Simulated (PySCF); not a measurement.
Species: [RuCp(CO)2(N2)]+, C₇H₅N₂O₂Ru (charge +1 and singlet state).
Bonds: Ru1–C2, Ru1–C3, Ru1–C4, Ru1–C5, Ru1–C6, Ru1–C12, Ru1–C14, Ru1–N16, C2–C3, C2–C6, C3–C4, C4–C5, C5–C6, C12–O13, C14–O15, N16–N17. Hydrogens: H7 on C2; H8 on C3; H9 on C4; H10 on C5; H11 on C6.

Theory: PySCF 2.14.0, PBE0-D3(BJ)/def2-SVP geometry optimisation, gas phase, def2 core potentials past Kr.

(1) Give the optimised bond lengths and angles.

## Answers

(1) 
```csv
bond,length (Å)
"Ru1–C2, Ru1–C4",2.231
Ru1–C3,2.249
Ru1–C5,2.191
Ru1–C6,2.204
"Ru1–C12, Ru1–C14",1.910
Ru1–N16,2.012
"C2–C3, C2–C6",1.431
C2–H7 and 4 like bonds,1.090
"C3–C4, C5–C6",1.420
C4–C5,1.441
"C12–O13, C14–O15",1.133
N16–N17,1.102
```

Bonds in one row agree within 0.01 Å and their mean is given. A selection of angles:
```csv
angle,degrees
C2–Ru1–C3,37.3
C2–Ru1–C4,62.6
C2–Ru1–C12,102.8
C2–Ru1–C14,156.4
C2–Ru1–N16,105.8
C3–Ru1–C6,62.3
C3–Ru1–C12,139.2
C3–Ru1–C14,128.9
C3–Ru1–N16,93.0
C4–Ru1–C12,152.2
C4–Ru1–C14,96.4
C4–Ru1–N16,114.5
C5–Ru1–C12,115.0
C5–Ru1–C14,93.8
C5–Ru1–N16,152.4
C6–Ru1–C12,90.8
C6–Ru1–C14,124.9
C6–Ru1–N16,142.6
C12–Ru1–C14,91.3
C12–Ru1–N16,91.7
Ru1–C2–C3,72.2
Ru1–C2–C6,70.2
Ru1–C2–H7,125.8
C3–C2–C6,107.1
C3–C2–H7,126.4
Ru1–C3–H8,123.2
C2–C3–C4,109.1
Ru1–C5–C4,72.7
Ru1–C12–O13,176.4
Ru1–N16–N17,178.2
```

Dihedral angles: C2–Ru1–C4–C3 -37° (synclinal); C2–Ru1–C5–C4 -79° (synclinal). The mirror-image conformer, all signs reversed, is as good.

The 5 C–C bonds span 1.417 Å (C3–C4) to 1.441 Å (C4–C5), a spread of 0.024 Å. Ru1 (ruthenium bonded to 7 C and N) has angles from 36.8° to 156.4°. The 7 C–Ru bonds span 1.908 Å (Ru1–C12) to 2.249 Å (Ru1–C3), a spread of 0.341 Å.

Point group: C1 (no symmetry element, even within 0.4 Å). Whether it is a minimum is left open (no frequencies).

Run time: the PBE0-D3(BJ)/def2-SVP geometry optimisation behind this (17 atoms in its input) took 7.7 min of wall time on one thread of Arm Neoverse V1, with a peak memory of 1.1 GiB. The host was shared with other jobs, which can slow a run.
